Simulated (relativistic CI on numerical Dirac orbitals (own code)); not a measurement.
**What each ingredient does to the levels of Fr XLI**

Base calculation: Dirac-Coulomb-Breit CI, KLI orbitals optimised for each configuration, a model potential for QED, unscaled Slater integrals.

Configuration list (outside the closed core [Ar] 3d10): 4s2 4p6 4d10 4f, 4s2 4p6 4d9 4f2, 4s2 4p6 4d10 5s, 4s2 4p5 4d10 4f2, 4s2 4p6 4d10 5p, 4s 4p6 4d10 4f2, 4s2 4p6 4d10 5d, 4s2 4p6 4d9 4f 5s, 4s2 4p6 4d10 5f, 4s2 4p6 4d9 4f 5p, 4s2 4p6 4d10 5g, 4s2 4p6 4d10 6s, 4s2 4p6 4d10 6p, 4s2 4p5 4d10 4f 5s, 4s2 4p6 4d10 6d, 4s2 4p6 4d9 4f 5f, 4s2 4p6 4d10 6f, 4s2 4p6 4d10 7s, 4s 4p6 4d10 5s2, 4s2 4p6 4d10 7p, 4s2 4p5 4d10 4f 5d, 4p6 4d10 4f3, 4p6 4d9 4f4, 4p5 4d10 4f4. Double excitations out of closed p, d and f shells are left out; levels of such configurations are missing from the list, as are those of other unlisted configurations, and high levels can miss mixing partners. These lack a partner that the ground configuration has and come out too high: 4s2 4p6 4d9 4f 5s, 4s2 4p6 4d9 4f 5p, 4s2 4p5 4d10 4f 5s, 4s2 4p6 4d9 4f 5f, 4s2 4p5 4d10 4f 5d.

Variants: (1) P86 correlation estimate; (2) QED terms removed; (3) non-relativistic limit. Shifts of the energy above 4s2 4p6 4d10 4f 2F°_5/2, in cm⁻¹, for the lowest level and the first level of each name with at least 55 % of one term (blank where a level changes its place among those of its configuration and J or its character, or is not in the variant):

```
                  Level     Base   Δ(1)  Δ(2)     Δ(3)
4s2 4p6 4d10 4f 2F°_5/2        0      0     0        0
4s2 4p6 4d10 4f 2F°_7/2    87374      0  -304   -87374
 4s2 4p6 4d9 4f2 4F_3/2  2075729  +1146  +601   -52857
 4s2 4p6 4d9 4f2 4P_1/2  2180893  +1146  +578         
4s2 4p6 4d9 4f2 4K_15/2  2188741  +1145  +336  -112894
4s2 4p6 4d9 4f2 4K_17/2  2222626  +1145  +272  -146779
 4s2 4p6 4d9 4f2 2D_3/2  2238656  +1146  +348  -135456
4s2 4p6 4d9 4f2 2L_17/2  2285562  +1145  +104  -134174
4s2 4p6 4d9 4f2 4I_15/2  2287993  +1145  +191         
4s2 4p6 4d9 4f2 2K_15/2  2355183  +1145  +169
```

At this charge energies of transitions that change n are usually good to better than 1 %, and those within a shell (Δn = 0) to a few per cent.

Ionisation energy from the two ground configurations alone: base 1787.09 eV; P86 correlation estimate 1789.21 eV. The NIST ASD value (theoretical) is 1810 eV.

LS names give the leading component of a level, which can be under half, so a name can repeat, a term be missing and a line seem to break the LS rules.

Time and hardware: 4 timed runs behind this needed 1.4 to 2.4 s of wall time each, on one thread of Arm Neoverse V2. The hosts were shared with other jobs, which can slow a run.
